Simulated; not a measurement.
Reactions of C₅H₆O₃ (`C#CCOC(=O)OC`).

Calculated with an electronic-structure code (gas phase, PBE0-D4/def2-TZVP geometries, no zero-point term in ΔE). CBS: MP2 limit from def2 TZ/QZ plus the TZ coupled-cluster correction, frozen cores. This one scheme is used for every species. Functionals use def2-TZVPP. For Se outer-core shells are correlated without core-valence functions, which leaves a few kJ/mol of doubt a bond. Scalar relativity is left out up to krypton. Each species was taken in one conformer, which may not be the lowest.

```csv
reaction,CCSD(T)/CBS(def2) (eV)
`C#CCOC(=O)OC` + `N=CO` → `C#COC=N` + dimethyl carbonate,0.90
`C#CCOC(=O)OC` + H₂Se → `C#CC[SeH]` + `COC(=O)O`,-0.41
`C#CCOC(=O)OC` + `Clc1ccccc1` → `COC(=O)c1ccc(Cl)cc1` + `C#CCO`,?
`C#CCOC(=O)OC` + silanol → `C#CO[SiH3]` + dimethyl carbonate,0.69
`C#CCOC(=O)OC` + ethane → `CCCOC(=O)OC` + acetylene,-0.03
```

Question: Fill in the missing values. (Estimate.)

Answer: Computed: `C#CCOC(=O)OC` + `Clc1ccccc1` → `COC(=O)c1ccc(Cl)cc1` + `C#CCO`: +0.02 eV.

Largest T1 diagnostic: 0.015, for `C#COC=N`.

Wall times of runs on species here: PBE0-D4/def2-TZVP vibrational analysis (12 runs), 4.5 s to 2.4 min each. They ran on 2 to 4 threads of various AMD EPYC and Arm Neoverse processors (where recorded), plus one NVIDIA H100 GPU for one of the runs. Some shared hosts and GPUs; development build.
